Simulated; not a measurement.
Task: Valence configurations of neutral mendelevium (all share [Rn]). Calculated with a radial shooting solver on a logarithmic mesh with Libxc functionals: Dirac Kohn-Sham, PBE, spin-unpolarised, spherical densities, finite nucleus; open shells are shared between the two j in proportion to 2j + 1; Fermi nuclear charge, rms radius 5.89 fm (estimated from 0.836 A^(1/3) + 0.57 fm). Order these by energy: 5f12 6d1 7s2; 5f13 7s1.5 7p0.5; 5f13 6d1 7s1; 5f12 7s2 7p1; 5f13 7s2; 5f11 6d1 7s2 7p1; 5f11 6d2 7s2; 5f13 6d0.5 7s1.5; 5f13 7s1 7p1.

Result: From the lowest, in eV above it: 5f13 7s2 0.000; 5f13 7s1.5 7p0.5 1.640; 5f13 6d0.5 7s1.5 1.828; 5f13 7s1 7p1 3.369; 5f13 6d1 7s1 3.654; 5f12 6d1 7s2 6.744; 5f12 7s2 7p1 7.488; 5f11 6d2 7s2 17.205; 5f11 6d1 7s2 7p1 18.871. NIST lists [Rn] 5f13 7s2 as the ground configuration; this level of theory agrees among the configurations tried. The energies are those of spherical spin-averaged densities, not of single terms. No valid solution was reached for [Rn] 5f14 7s1.

Timing: 10 timed runs behind this (1 unconverged or failed) lasted 0.3 to 3.2 s of wall time each (median 0.37 s), on one thread of Intel Xeon Platinum 8259CL. The hosts were shared, so the times are rough.
